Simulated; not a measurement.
The numbers below are computed, except where a source is named.
Neutral meitnerium, configuration [Rn] 5f14 7s2 6d(up 4, down 3) (spins set by hand, not the high-spin state). Code: a radial shooting solver on a logarithmic mesh with Libxc functionals. Model: scalar-relativistic Kohn-Sham, SCAN, spin-polarised, spherical densities, finite nucleus; meta-GGA in the generalised Kohn-Sham scheme; Fermi nuclear charge, rms radius 6.02 fm (estimated from 0.836 A^(1/3) + 0.57 fm).

Normalised radial functions P(r) = r R(r), r in bohr:

```
   r/bohr * 7s up (the largest magnitude, 0.698, reaches the edge; | marks zero)
 0.001178                             | *
 0.001609                             | *
 0.002198                             | *
 0.003003                             | *
 0.004135                             | *
 0.005649                             | *
 0.007718                             |*
  0.01054                             *
   0.0144                            *|
  0.01968                          *  |
  0.02688                          *  |
  0.03673                           * |
  0.05018                             |*
  0.06855                             |   *
  0.09365                             |   *
   0.1279                            *|
   0.1762                       *     |
   0.2407                          *  |
   0.3288                             |      *
   0.4492                             |      *
   0.6137                       *     |
   0.8384                *            |
    1.145                           * |
    1.565                             |                *
    2.138                             |                          *
    2.921                             |                       *
     3.99                             |             *
    5.451                             |    *
    7.447                             |*
```

7s up: eigenvalue -8.496 eV, 6 radial nodes at r = 0.0108, 0.0470, 0.122, 0.264, 0.540, 1.19 bohr, <r> = 2.69 bohr, 90 % of the charge inside 3.94 bohr.

Timing: the run behind this took 0.44 s (wall time) on one thread (processor not recorded).
